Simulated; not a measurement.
PBE against PBE0 for [Ta(O)F3]+, multiplicity 2. Each level is taken at its own relaxed geometries (where no basis is named, def2-TZVP with def2 ECPs; DFT functionals carry a dispersion term only where D3 is named).

The structure compared is the lowest at PBE0 among those that both levels reach and that pass the checks made (modes over 15 cm⁻¹, clear bonding, no singlet with degenerate open orbitals and, where defined, T1 under 0.022 for singlets or 0.03 for open shells and <S²> within 0.1 of the pure value). Its geometry at PBE0:

```xyz
5

Ta    -0.0180    -0.0279     0.0332
O      1.1524     0.5940    -1.3091
F      0.9692    -0.9520     1.2253
F     -1.3022    -1.0138    -0.7624
F     -0.8015     1.3996     0.8131
```
Charge +1, spin multiplicity 2.

```tsv
quantity	PBE	PBE0	PBE − PBE0
mean F–Ta bond (Å)	1.825	1.804	+0.021
mean O–Ta bond (Å)	1.894	1.886	+0.008
highest mode (cm⁻¹)	754	797	-43
harmonic zero-point energy (kcal/mol)	5.31	5.53	-0.22
```

The ab initio and DFT runs are unrestricted. Only some starts were tried; other isomers or loose complexes may lie lower. Modes are matched by rank, not by symmetry. 

PBE0 is itself an approximate functional, so these are differences between two approximations. Differences are taken before rounding.
Like structures have the same bonds, angles within 12° and torsions within 30°; open shells and d-metal species must also agree within 0.045 Å and 12 % in the top mode, and such a diatomic may not be both longer by over 0.015 Å and stiffer by over 3 % at one level, to screen out the grossest mismatches of electronic state.
Spin–orbit coupling is left out, which matters for heavy atoms. The multiplicity was held at 2; other spin states were not compared, and one may lie lower.
Bonds are judged by distance (1.2 times the sum of covalent radii, 1.32 for bridging hydrogen, 1.5 where pieces are held stiffly; atoms across a flat four-ring of two O, N, S or halogen bridges, and doubly bridged s-block atoms, are not joined).
